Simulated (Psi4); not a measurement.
Two rigid molecules brought together: C2H7Al ··· CO (SMILES [CH3][AlH][CH3] and [C-]#[O+]). Monomers: optimised at B3LYP-D3(BJ) (def2-TZVP), held rigid. Orientation: a higher rigid-body minimum at GFN2-xTB. R is the distance of the centres of mass, along which the second monomer moves.

Geometry at R = 2.74 Å (first 10 atoms: monomer A):
```
12

Al     0.5832    -0.1575    -0.4610
C     -0.4205    -1.6105     0.3871
H     -0.0922    -2.6028     0.0727
H     -1.4907    -1.5267     0.1717
H     -0.3261    -1.5600     1.4772
C      0.0773     1.7032    -0.1152
H      0.7468     2.4268    -0.5838
H      0.0558     1.9117     0.9594
H     -0.9352     1.9024    -0.4827
H      1.8016    -0.4867    -1.4254
C      0.1222    -0.9430    -2.2091
O      0.1562    -1.9794    -2.6450
```

Levels of theory: PBE/def2-TZVP, counterpoise-corrected (Psi4); PBE-D3(BJ)/def2-TZVP, counterpoise-corrected (Psi4); wB97M-V/def2-TZVP, counterpoise-corrected (Psi4).

Interaction energies in kJ/mol; the last columns give the difference from wB97M-V:

```
R / Å  PBE/def2-TZVP  PBE-D3(BJ)/def2-TZVP  wB97M-V/def2-TZVP  PBE/def2-TZVP − wB97M-V/def2-TZVP  PBE-D3(BJ)/def2-TZVP − wB97M-V/def2-TZVP
-----  -------------  --------------------  -----------------  ---------------------------------  ----------------------------------------
2.54           85.34                 77.44             120.65                             -35.31                                    -43.21
2.74           17.15                  9.77              46.00                             -28.85                                    -36.23
2.98           -5.28                -11.99              14.85                             -20.13                                    -26.84
3.18           -7.34                -13.62               5.83                             -13.17                                    -19.45
3.42           -5.86                -12.03               0.69                              -6.55                                    -12.72
3.71           -4.40                 -9.79              -2.77                              -1.64                                     -7.02
4.21           -3.42                 -7.28              -4.58                               1.16                                     -2.70
4.97           -2.08                 -4.06              -2.90                               0.81                                     -1.17
5.95           -0.72                 -1.43              -1.09                               0.38                                     -0.34
7.27           -0.12                 -0.32              -0.29                               0.16                                     -0.03
```

PBE/def2-TZVP is furthest from wB97M-V/def2-TZVP at 2.54 (-35.31 kJ/mol, below); its mean absolute difference over the points is 10.82 kJ/mol.

PBE-D3(BJ)/def2-TZVP is furthest from wB97M-V/def2-TZVP at 2.54 (-43.21 kJ/mol, below); its mean absolute difference over the points is 14.97 kJ/mol.
